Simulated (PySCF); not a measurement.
## Levels of Ac⁷⁰⁺ from EOM-EA-GCCSD

Reference: closed-shell Ac⁷¹⁺, [Ar]; one electron is added. Calculated with PySCF 2.14, two-component X2C-1e with screened spin-orbit coupling, an uncontracted even-tempered set (17 s from 9.2 bohr⁻², ratio 2.6; 15 p from 12 bohr⁻², ratio 2.6; 5 d from 12 bohr⁻², ratio 2.8; 3 f from 180 bohr⁻², ratio 2.8); frozen [Ne]; the 64 highest virtual spinors dropped; of the others 54 kept and the rest restored at second order. No Breit or QED terms. Binding energies in eV.

```json
{"level": "3d3/2", "Koopmans": "8477.3", "second order": "8478.7", "EOM-CCSD": "8478.5"}
{"level": "3d5/2", "Koopmans": "8298.5", "second order": "8299.5", "EOM-CCSD": "8299.2"}
```

For comparison, the ionisation energy of Ac⁷⁰⁺ is 8480 ± 60 eV (theoretical estimate listed by NIST; NIST Atomic Spectra Database, ionization energies).

Only part of the computed levels is shown.
